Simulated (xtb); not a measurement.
xtb input:

```bash
xtb mol.xyz --gfn 1 --sp --chrg 0 --uhf 2
```
mol.xyz:
```
3

Zr     0.19273949     0.13731160     0.23803180
O      0.60315207    -0.10571497    -1.46649142
O     -1.56684953    -0.58084305     0.27633245
```

Q: Which total energy does the run end on?

A: -10.62426 Eh (GFN1-xTB).
